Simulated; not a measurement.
Reactions of `C=C[SiH2][SiH2]F`.

Isolated molecules relaxed with PBE0-D4/def2-TZVP; ΔE leaves out vibrations. CCSD(T)/CBS is the MP2 limit (def2-TZVPP, def2-QZVPP) plus CCSD(T) − MP2 in def2-TZVPP, frozen cores. This one scheme is used for every species. Double bonds are as drawn, so ΔE can hold a change between cis and trans. DFT in def2-TZVPP. Elements past krypton have def2 core potentials. For I, In, Zr outer-core shells are correlated without core-valence functions, which leaves a few kJ/mol of doubt a bond. Each species was taken in one conformer, which may not be the lowest.

| reaction | CCSD(T)/CBS(def2) (eV) |
| --- | --- |
| `C=C[SiH2][SiH2]F` + `[SH][Zr]([SH])([Cl])[Cl]` → `C=C[SiH2][SiH2]S` + `[F][Zr]([SH])([Cl])[Cl]` | -0.16 |
| `C=C[SiH2][SiH2]F` + `O[SiH2]O[SiH2][SiH3]` → `O[SiH2][SiH2][SiH2]F` + `C=CO[SiH2][SiH3]` | 2.02 |
| `C=C[SiH2][SiH2]F` + H₂O → `C=C[SiH2]O` + `F[SiH3]` | -1.00 |
| `C=C[SiH2][SiH2]F` + `[OH][InH][Cl]` → `O[SiH2][SiH2]F` + `C=[CH][InH][Cl]` | ? |
| `C=C[SiH2][SiH2]F` + `C[SiH3]` → `C[SiH2][SiH2][SiH2]F` + `C=C` | -0.10 |
| `C=C[SiH2][SiH2]F` + NH₃ → `N[SiH2]F` + `C=C[SiH3]` | -0.83 |
| `C=C[SiH2][SiH2]F` + `C=C[SiH2]O` → `C=C[SiH2]O[SiH2]F` + `C=C[SiH3]` | -1.47 |
| `C=C[SiH2][SiH2]F` + `O[SiH3]` → `F[SiH2]O[SiH3]` + `C=C[SiH3]` | ? |
| `C=C[SiH2][SiH2]F` + `O/C=C\I` → `C=C[SiH2][SiH2]O` + `F/C=C\I` | 0.77 |
| `C=C[SiH2][SiH2]F` + `O[SiH](F)F` → `F[SiH2]O[SiH](F)F` + `C=C[SiH3]` | ? |

Problem. Fill in the missing values. (An estimate is asked.)

Solution. The calculation gave: `C=C[SiH2][SiH2]F` + `[OH][InH][Cl]` → `O[SiH2][SiH2]F` + `C=[CH][InH][Cl]`: -0.36 eV; `C=C[SiH2][SiH2]F` + `O[SiH3]` → `F[SiH2]O[SiH3]` + `C=C[SiH3]`: -1.45 eV; `C=C[SiH2][SiH2]F` + `O[SiH](F)F` → `F[SiH2]O[SiH](F)F` + `C=C[SiH3]`: -1.42 eV.

Largest T1 diagnostic: 0.017, for `[SH][Zr]([SH])([Cl])[Cl]`.

Wall times of runs on species here (3 to 14 atoms): PBE0-D4/def2-TZVPP single point (27 runs), 0.2 to 6.5 s each on 2 to 4 threads, plus one NVIDIA H100 GPU for 2 of the runs; PBE0-D4/def2-TZVP vibrational analysis (19 runs), 0.8 s to 4 min each on 2 to 4 threads, plus one NVIDIA H100 GPU for one of the runs. They ran on various AMD EPYC, Arm Neoverse and Intel Xeon processors (where recorded). Some hosts and some GPUs were shared with other jobs. The program was a development build.
